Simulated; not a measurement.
Reactions of `[OH][AlH][OH]`.

Computed with an electronic-structure code on PBE0-D4/def2-TZVP structures; ΔE is electronic, products minus reactants. CBS: MP2 limit from def2 TZ/QZ plus the TZ coupled-cluster correction, frozen cores. This one scheme is used for every species, atoms too. Open shells (•) are unrestricted, without spin–orbit coupling. Bonds to Se are less sure, by a few kJ/mol each and by 10 to 20 or more in all where they break to atoms, as the def2 sets lack core-valence functions. Scalar relativity is left out up to krypton. One conformer a species, not always the lowest.

Problem. Order these by ΔE at CCSD(T)/CBS, lowest first. (Best estimate.)
A. `[OH][AlH][OH]` + `[CH3]`• → `[OH][Al][OH]`• + CH₄
B. `[OH][AlH][OH]` + H• → `[OH][Al][OH]`• + H₂
C. `[OH][AlH][OH]` + `BO` → `B[O][AlH][OH]` + H₂O
D. `[OH][AlH][OH]` + `[SiH3]`• → `[OH][Al][OH]`• + SiH₄
E. `[OH][AlH][OH]` + `C[SeH]` → `C[Se][AlH][OH]` + H₂O
F. `[OH][AlH][OH]` + `[AlH3]` → `[OH][AlH][AlH2]` + H₂O

Solution. A (-22.5 kcal/mol), B (-19.7 kcal/mol), D (-6.9 kcal/mol), C (-0.4 kcal/mol), E (+4.3 kcal/mol), F (+32.1 kcal/mol).

Largest T1 diagnostic: 0.016, for `[OH][Al][OH]`•.

Wall times of runs on species here (2 to 9 atoms): PBE0-D4/def2-TZVP relaxation (14 runs), 0.15 to 27 s each; PBE0-D4/def2-TZVP vibrational analysis (13 runs), 0.15 s to 2.4 min each. They ran on 2 to 4 threads of various AMD EPYC, Arm Neoverse and Intel Xeon processors (where recorded). Some hosts were shared with other jobs. The program was a development build.
